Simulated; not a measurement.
Exchange energies: the exact (Fock) value of the Kohn-Sham orbitals and density-functional approximations, as 100 (|E| - |E exact|)/|E exact|, negative where the magnitude is too small. Species: Am [Rn] 5f7 7s2; Yb66+ [He] 2s2. Calculated with a radial shooting solver on a logarithmic mesh with Libxc functionals: non-relativistic Kohn-Sham, exchange-only LDA, spin-polarised, spherical densities, point nucleus. Every spin shell is full or empty, so the densities are truly spherical. Functionals are evaluated on that one density, not self-consistently.

functional             Am     Yb66+
exact (hartree)  -454.566  -56.7141
LDA                 -3.51    -12.36
PBE                 -0.32     -0.88
PBEsol              -1.66     -5.08
revPBE              -0.25     +0.26
PW91                +0.05     -0.56
PW86                -0.43     +0.76
OPTX                +2.10     0.00
B86b                0.00     -0.03
EV93                -0.54     +4.31
TPSS                -0.46     +0.59
revTPSS             -0.88     +0.35
SCAN                +0.02     -0.47
r2SCAN              -0.22     -0.58
MS2                 -0.66     +0.54
TASK                -1.71     -3.54

Time and hardware: of two timed runs behind this, the shorter took 0.06 s of wall time and the longer 0.36 s, on one thread (processor not recorded).
